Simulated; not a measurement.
Results of a calculation; reference values are marked as such.
Species: the osmium ion Os2+. Configuration: [Kr] 4d10 4f14 5p6 5d6 6p2 (not the ground configuration).

Code: a radial shooting solver on a logarithmic mesh with Libxc functionals. Model: scalar-relativistic Kohn-Sham, r2SCAN, spin-polarised, spherical densities, finite nucleus; open shells are filled with parallel spins first (spin-orbit coupling, left out, can overturn this in heavy ions); meta-GGA in the generalised Kohn-Sham scheme; Fermi nuclear charge, rms radius 5.4126 fm.

Energy parts (eV):
| part | energy |
|---|---|
| total | -469240.97 |
| kinetic | 519889.59 |
| electron-nucleus | -1160313.11 |
| Hartree | 180361.36 |
| exchange-correlation | -9178.81 |

Orbitals (lengths in bohr, moments of r in powers of bohr; r(max) is where P^2 peaks):
| orbital | occ. | eigenvalue (eV) | r(max) | <r> |
|---|---|---|---|---|
| 1s up | 1 | -73980.36 | 0.01103 | 0.01774 |
| 1s down | 1 | -73980.32 | 0.01103 | 0.01774 |
| 2s up | 1 | -12941.79 | 0.06337 | 0.07489 |
| 2s down | 1 | -12941.33 | 0.06337 | 0.07489 |
| 2p up | 3 | -11272.50 | 0.05219 | 0.06728 |
| 2p down | 3 | -11272.12 | 0.05219 | 0.06728 |
| 3s up | 1 | -3049.679 | 0.1786 | 0.1937 |
| 3s down | 1 | -3049.613 | 0.1786 | 0.1937 |
| 3p up | 3 | -2557.272 | 0.1772 | 0.1944 |
| 3p down | 3 | -2557.160 | 0.1772 | 0.1944 |
| 3d up | 5 | -2005.904 | 0.1446 | 0.1762 |
| 3d down | 5 | -2005.611 | 0.1446 | 0.1762 |
| 4s up | 1 | -678.2748 | 0.4049 | 0.4317 |
| 4s down | 1 | -677.8508 | 0.4050 | 0.4319 |
| 4p up | 3 | -516.0233 | 0.4250 | 0.4589 |
| 4p down | 3 | -515.6454 | 0.4251 | 0.4590 |
| 4d up | 5 | -313.4225 | 0.4347 | 0.4884 |
| 4d down | 5 | -312.9618 | 0.4348 | 0.4881 |
| 5s up | 0 | -127.2269 | 0.9105 | 0.9969 |
| 5s down | 0 | -123.9402 | 0.9064 | 0.9897 |
| 4f up | 7 | -88.4897 | 0.4065 | 0.5516 |
| 4f down | 7 | -87.7514 | 0.4064 | 0.5480 |
| 5p up | 3 | -84.8481 | 1.020 | 1.139 |
| 5p down | 3 | -80.9834 | 1.014 | 1.130 |
| 5d up | 5 | -34.9440 | 1.269 | 1.518 |
| 5d down | 1 | -30.5269 | 1.256 | 1.510 |
| 6p up | 2 | -18.2745 | 2.648 | 2.939 |
| 6p down | 0 | -14.5770 | 2.736 | 3.105 |

The highest occupied level is 6p up at -18.275 eV. The configuration is held as typed, so some empty levels lie below it. The spin density at the nucleus is 4.298 e/bohr^3 (1s -0.586, 2s -3.578, 3s 1.616, 4s 6.846). The electron density at the nucleus is 1.786e+06 e/bohr^3 (large components only).

Cost: the run behind this took 0.24 s (wall time) on one thread (processor not recorded).
